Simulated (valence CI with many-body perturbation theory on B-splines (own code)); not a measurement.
Valence orbitals of Db2+

Computed by valence CI with perturbative core correlation (CI+MBPT): three valence electrons over a frozen Dirac-Fock core [Rn] 5f14, a basis of 9 s, 9 p, 10 d, 8 f, 5 g, 3 h, 1 i functions for each j, with the one-electron correlation potential Σ1 (screened to all orders), the two-electron term Σ2, the three-electron term Σ3, Breit, model QED; selected single and double excitations, second order for the rest, scaled by the run's own slope (own B-spline code, finite nucleus).

No measured spectrum was set against this ion. As an estimate, terms of the open shell hold to 2 to 4 % of their energy, and close levels can change places; different configurations can be misplaced against each other by 1,000 to 8,000 cm⁻¹. Core correlation moves these levels by up to 11000 cm⁻¹, and in measured spectra 5 to 20 % of such shifts remained as error; rates that hang on mixing are uncertain with them.

These are the spectroscopic orbitals of the CI (the correlating ones are not listed), shaped by the core and the other valence electrons. h is the expectation value of the core's Dirac-Fock operator, without the valence repulsion; Σ1 is computed up to l = 3 at one energy for each symmetry, that of its lowest orbital but kept below the first core excitation, so for empty shells it is not the orbital's own correlation shift; Breit and QED include the response of the core.

```
Orbital  h (hartree)  Σ1 (cm⁻¹)  Breit (cm⁻¹)  QED (cm⁻¹)  ⟨r⟩ (bohr)
  7s1/2      -1.5131      -9383           234         292       2.813
  8s1/2      -0.7798      -1986          68.4        80.2       5.766
  9s1/2     -0.47874       -790          29.5        34.8       9.677
  7p1/2      -1.2455      -7147           317        27.1       3.266
  8p1/2     -0.66402      -1529          84.5         7.2       6.708
  9p1/2     -0.42403       -707          41.2         3.7       10.79
  7p3/2       -1.101      -4461          92.0        26.6       3.770
  8p3/2     -0.60625      -1101          27.0         7.9       7.394
  9p3/2     -0.39654       -549          18.4         4.2       11.47
  6d3/2      -1.5727     -12129          82.3       -97.8       2.150
  7d3/2     -0.75118      -1689          27.1       -14.3       5.548
  8d3/2     -0.46056       -684          13.0        -6.0       9.701
  6d5/2      -1.5216     -10017         -32.5       -63.5       2.260
  7d5/2     -0.73408      -1513           3.6        -9.0       5.704
  8d5/2     -0.45262       -626           3.1        -3.8       9.882
  6f5/2     -0.68308      -1480          -5.3        -2.8       5.609
  7f5/2     -0.43501       -792          -3.7        -2.0       9.904
  6f7/2     -0.68185      -1415          -9.0        -2.5       5.621
  7f7/2     -0.43406       -748          -6.2        -1.8       9.923
  5g7/2     -0.42339                     -0.1         0.0       9.035
  5g9/2     -0.42345                     -0.1         0.0       9.034
```

Among the shells of the start configuration 6d2 7s1, Σ1 is largest in size for 6d3/2, where it is 3.5 % of h.

Lowest root of each symmetry, sizes in configuration state functions:

```tsv
J	Parity	Roots	Reference	Variational	Second order	Change by selected CI (cm⁻¹)	Change by second order (cm⁻¹)
1/2	even	6	50	9444	36938	-3180	-4
3/2	even	11	80	15336	68833	-2321	-4
5/2	even	11	83	16888	91577	-2637	-5
7/2	even	6	59	13458	97422	-2501	-5
9/2	even	5	37	10942	89925	-2791	-7
11/2	even	1	13	6410	72924	-5190	-20
1/2	odd	7	53	8758	36074	-3084	-3
3/2	odd	10	89	14043	67330	-2281	-3
5/2	odd	9	95	15494	91215	-2309	-4
7/2	odd	6	80	15213	98716	-3133	-7
9/2	odd	2	51	10554	86558	-4101	-14
```

Run time: the run behind this took 3.9 min on one thread of Intel Xeon at 2.3 GHz. The host was shared with other jobs.
